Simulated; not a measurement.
Two members of one family (Same ligands, another metal), computed with an electronic-structure code in the gas phase; def2 core potentials for Ag, no spin–orbit coupling. The two geometries come from different levels. Binding counts from free atoms in the multiplicity of their measured ground term, without zero-point energy. Names give formal oxidation states. A dash marks a value that wasn't run or was left out as unsound. The structures are stationary points that may keep the symmetry of their start.

First: Cu(CO)(SiH3) (singlet, charge 0, B3LYP-D4/def2-SVP geometry).

```xyz
7

Cu    0.752   -0.299    0.352
C     2.383   -0.940    1.073
O     3.361   -1.322    1.494
Si   -1.235    0.486   -0.552
H    -1.700    1.788    0.041
H    -2.395   -0.453   -0.377
H    -1.166    0.741   -2.032
```

```
              level  HOMO (eV)  LUMO (eV)  gap (eV)  vertical IE (eV)  vertical triplet (eV)  binding per atom (eV)
   PBE-D4/def2-TZVP      -5.86      -3.50      2.36              8.80                   3.18                   3.62
revPBE-D4/def2-TZVP      -5.79      -3.41      2.38                 –                      –                   3.52
r2SCAN-D4/def2-TZVP      -6.01      -3.36      2.66              8.74                   3.07                   3.57
   PBE0-D4/def2-SVP      -6.50      -2.45      4.05                 –                      –                   3.54
  PBE0-D4/def2-TZVP      -6.65      -2.56      4.09              8.64                   3.16                   3.48
```

Metal–donor distances: 1 × C 1.89 Å, 1 × Si 2.32 Å.

Second: Ag(CO)(SiH3) (singlet, charge 0, PBE0-D4/def2-SVP geometry).

```xyz
7

Ag    0.071   -0.763   -0.419
C     0.219   -2.619   -1.450
O     0.289   -3.599   -1.998
Si   -0.111    1.354    0.750
H     1.159    2.160    0.731
H    -0.463    1.205    2.205
H    -1.164    2.263    0.181
```

Q: Estimate the same table for the second.

A: 
```csv
level,HOMO (eV),LUMO (eV),gap (eV),vertical IE (eV),vertical triplet (eV),binding per atom (eV)
PBE-D4/def2-TZVP,-5.67,-3.47,2.20,8.54,3.19,3.51
revPBE-D4/def2-TZVP,-5.58,-3.37,2.21,–,–,3.41
r2SCAN-D4/def2-TZVP,-5.82,-3.31,2.51,8.48,3.13,3.46
PBE0-D4/def2-SVP,-6.40,-2.48,3.92,–,–,3.40
PBE0-D4/def2-TZVP,-6.47,-2.48,3.98,8.43,3.21,3.39
```

Metal–donor distances: 1 × C 2.13 Å, 1 × Si 2.43 Å.

Wall times with 7 atoms in the input: PBE0-D4/def2-SVP single point (2 runs), 1.1 s each; revPBE-D4/def2-TZVP single point (2 runs), 1.2 s each; PBE-D4/def2-TZVP single point (6 runs), 1.3 to 13 s each; PBE0-D4/def2-TZVP single point (6 runs), 1.4 to 28 s each; r2SCAN-D4/def2-TZVP single point (6 runs), 2.4 to 24 s each; B3LYP-D4/def2-SVP relaxation, 12 s; PBE0-D4/def2-SVP relaxation, 28 s. They ran on 4 threads of Arm Neoverse V1 or Arm Neoverse V2. Launch command: `dft run in.yaml --threads 4 --pin off --events-out ev --progress --plain --max-ram 3916MiB`. Each time covers all that its run computed. The hosts were shared, so the times are rough. The program was a development build.
